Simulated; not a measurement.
Os, configuration [Xe] 4f14 5d4.5 6s2 6p1.5 (fractional occupations, a model configuration).

All-electron calculation, scalar-relativistic Kohn-Sham, SCAN, spin-unpolarised, spherical densities, finite nucleus; meta-GGA in the generalised Kohn-Sham scheme; Fermi nuclear charge, rms radius 5.4126 fm. Program: a radial shooting solver on a logarithmic mesh with Libxc functionals.

Energy parts (Ry):
part                       energy
total                 -34505.8946
kinetic                38232.6726
electron-nucleus      -85469.2771
Hartree                13409.0495
exchange-correlation    -678.3396

Orbitals (lengths in bohr, moments of r in powers of bohr; <r^-3> diverges for s and p1/2; r(90%) holds 90 % of the orbital's charge):
[
 {"orbital": "1s", "occ.": "2", "eigenvalue (Ry)": "-5434.986", "<r^2>": "0.0004336", "<r>": "0.01774", "r(90%)": "0.0323", "<r^-3>": "-"},
 {"orbital": "2s", "occ.": "2", "eigenvalue (Ry)": "-949.0103", "<r^2>": "0.006637", "<r>": "0.07487", "r(90%)": "0.116", "<r^-3>": "-"},
 {"orbital": "2p", "occ.": "6", "eigenvalue (Ry)": "-826.2381", "<r^2>": "0.005532", "<r>": "0.06727", "r(90%)": "0.110", "<r^-3>": "21910"},
 {"orbital": "3s", "occ.": "2", "eigenvalue (Ry)": "-222.1400", "<r^2>": "0.04290", "<r>": "0.1937", "r(90%)": "0.284", "<r^-3>": "-"},
 {"orbital": "3p", "occ.": "6", "eigenvalue (Ry)": "-185.8697", "<r^2>": "0.04384", "<r>": "0.1944", "r(90%)": "0.291", "<r^-3>": "4942"},
 {"orbital": "3d", "occ.": "10", "eigenvalue (Ry)": "-145.2632", "<r^2>": "0.03642", "<r>": "0.1763", "r(90%)": "0.274", "<r^-3>": "625.0"},
 {"orbital": "4s", "occ.": "2", "eigenvalue (Ry)": "-47.71812", "<r^2>": "0.2102", "<r>": "0.4316", "r(90%)": "0.619", "<r^-3>": "-"},
 {"orbital": "4p", "occ.": "6", "eigenvalue (Ry)": "-35.76686", "<r^2>": "0.2395", "<r>": "0.4590", "r(90%)": "0.666", "<r^-3>": "1160"},
 {"orbital": "4d", "occ.": "10", "eigenvalue (Ry)": "-20.87319", "<r^2>": "0.2765", "<r>": "0.4889", "r(90%)": "0.731", "<r^-3>": "127.2"},
 {"orbital": "4f", "occ.": "14", "eigenvalue (Ry)": "-4.39406", "<r^2>": "0.3801", "<r>": "0.5556", "r(90%)": "0.906", "<r^-3>": "22.94"},
 {"orbital": "5s", "occ.": "2", "eigenvalue (Ry)": "-7.31027", "<r^2>": "1.128", "<r>": "1.002", "r(90%)": "1.44", "<r^-3>": "-"},
 {"orbital": "5p", "occ.": "6", "eigenvalue (Ry)": "-4.25850", "<r^2>": "1.531", "<r>": "1.163", "r(90%)": "1.69", "<r^-3>": "181.3"},
 {"orbital": "5d", "occ.": "4.5", "eigenvalue (Ry)": "-0.84187", "<r^2>": "3.378", "<r>": "1.690", "r(90%)": "2.62", "<r^-3>": "10.48"},
 {"orbital": "6s", "occ.": "2", "eigenvalue (Ry)": "-0.69887", "<r^2>": "8.404", "<r>": "2.716", "r(90%)": "4.02", "<r^-3>": "-"},
 {"orbital": "6p", "occ.": "1.5", "eigenvalue (Ry)": "-0.21272", "<r^2>": "17.27", "<r>": "3.860", "r(90%)": "5.86", "<r^-3>": "13.89"}
]

The highest occupied level is 6p at -2.894 eV. The electron density at the nucleus is 1.789e+06 e/bohr^3 (large components only). Summed over all electrons, <r^2> = 80.06 bohr^2, which gives a Langevin (diamagnetic) susceptibility term of -63.4 x 10^-6 cm^3/mol. The density falls to 0.001 e/bohr^3 at r = 4.99 bohr.

Run on one thread of a shared host, so times are rough (AMD EPYC 7R43 64-Core Processor): 0.14 s of CPU time, 0.14 s wall, 12 iterations on 2440 mesh points.
